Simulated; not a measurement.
Reactions of `[SiH3]C(Cl)Br`.

Gas-phase electronic energies from the program, PBE0-D4/def2-TZVP geometries. CCSD(T)/CBS adds triple-zeta CCSD(T) − MP2 to the extrapolated MP2 energy (def2 sets, frozen cores). This one scheme is used for every species. For Br outer-core shells are correlated without core-valence functions, which leaves a few kJ/mol of doubt a bond. Scalar relativity is left out up to krypton. Each species was taken in one conformer, which may not be the lowest.

Problem. Order these by ΔE at CCSD(T)/CBS, lowest first. (An estimate is asked.)
A. `[SiH3]C(Cl)Br` + `C=C[Si](O)(Cl)OC` → `CO[Si](O)([SiH3])Cl` + `C=CC(Cl)Br`
B. `[SiH3]C(Cl)Br` + `CB(C)O` → `CB(C)O[SiH3]` + `ClCBr`
C. `[SiH3]C(Cl)Br` + `[OH][Al]([OH])[Br]` → `[OH][Al]([Br])[O][SiH3]` + `ClCBr`
D. `[SiH3]C(Cl)Br` + `CCO` → `CC(O)[SiH3]` + `ClCBr`
E. `[SiH3]C(Cl)Br` + `CC(N)N` → `CC(N)N[SiH3]` + `ClCBr`
F. `[SiH3]C(Cl)Br` + HBr → `[SiH3]C(Br)Br` + HCl

Solution. C (-1.16 eV), B (-0.90 eV), E (-0.51 eV), F (-0.12 eV), D (+0.17 eV), A (+0.33 eV).

Largest T1 diagnostic: 0.012, for `CO[Si](O)([SiH3])Cl`.

Wall times of runs on species here: PBE0-D4/def2-TZVP vibrational analysis (11 runs), 1.5 s to 5.7 min each. They ran on 2 to 4 threads of various AMD EPYC, Arm Neoverse and Intel Xeon processors (where recorded). Some shared hosts; development build.
